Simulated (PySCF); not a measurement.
Isomers of C6H16Sn, mass 208.027 u with the commonest isotopes. Computed with PBE0-D3(BJ)/def2-SVP geometry optimisation, gas phase, def2 core potentials past Kr (PySCF 2.14.0). One conformer each, none proved a minimum here; rigid rotors. Atoms past krypton carry def2 core potentials.

**Question.** Order these by rotational constant B, largest first.
A. SnHMe2(tBu) (`[CH3][SnH]([C](C)(C)C)[CH3]`)
B. `C[CH](C)[Sn]([CH3])([CH3])[CH3]` (Sn(iPr)Me3)
C. SnHMe2(nBu), `[H][Sn]([CH3])([CH3])[CH2]CCC`
D. `[H][Sn]([CH2]C)([CH2]C)[CH2]C` (SnHEt3)

**Answer.** D (1433 MHz), B (1224 MHz), A (1184 MHz), C (644.5 MHz).

**Question.** Order these by radius of gyration √(Σ m r²/M), largest first.
A. SnHMe2(tBu) (`[H][Sn]([CH3])([CH3])[C](C)(C)C`)
B. SnHMe2(nBu) (`CCC[CH2][SnH]([CH3])[CH3]`)
C. Sn(iPr)Me3, `C[CH](C)[Sn]([CH3])([CH3])[CH3]`
D. SnHEt3, `[H][Sn]([CH2]C)([CH2]C)[CH2]C`

**Answer.** B (2.094 Å), D (1.801 Å), A (1.675 Å), C (1.658 Å).

**Question.** Order these by rotational constant C, smallest first.
A. Sn(iPr)Me3, `C[CH](C)[Sn]([CH3])([CH3])[CH3]`
B. `C[CH2][SnH]([CH2]C)[CH2]C` (SnHEt3)
C. `[H][Sn]([CH3])([CH3])[C](C)(C)C` (SnHMe2(tBu))
D. SnHMe2(nBu) (`CCC[CH2][SnH]([CH3])[CH3]`)

**Answer.** D (574.9 MHz), B (783.6 MHz), C (1010 MHz), A (1088 MHz).

| SMILES | point group | Ia (u·Å²) | Ib (u·Å²) | Ic (u·Å²) | κ | μa (D) | μb (D) | μc (D) |
| --- | --- | --- | --- | --- | --- | --- | --- | --- |
| C[CH](C)[Sn]([CH3])([CH3])[CH3] | near Cs | 265.79 | 412.73 | 464.53 | -0.66 | 0.01 | 0.01 | 0.12 |
| [H][Sn]([CH2]C)([CH2]C)[CH2]C | C3 | 351.26 | 352.75 | 644.95 | 0.98 | 0.01 | 0.00 | 0.73 |
| [H][Sn]([CH3])([CH3])[CH2]CCC | C1 | 161.36 | 784.12 | 879.01 | -0.95 | 0.10 | 0.01 | 0.64 |
| [H][Sn]([CH3])([CH3])[C](C)(C)C | near Cs | 239.97 | 426.89 | 500.37 | -0.68 | 0.12 | 0.01 | 0.57 |

Run times: 4 timed runs behind this (PBE0-D3(BJ)/def2-SVP geometry optimisation; inputs of 23 atoms) needed 2.6 to 13 min of wall time each, on one thread of various AMD EPYC, Arm Neoverse and Intel Xeon processors. The hosts were shared, so the times are rough.
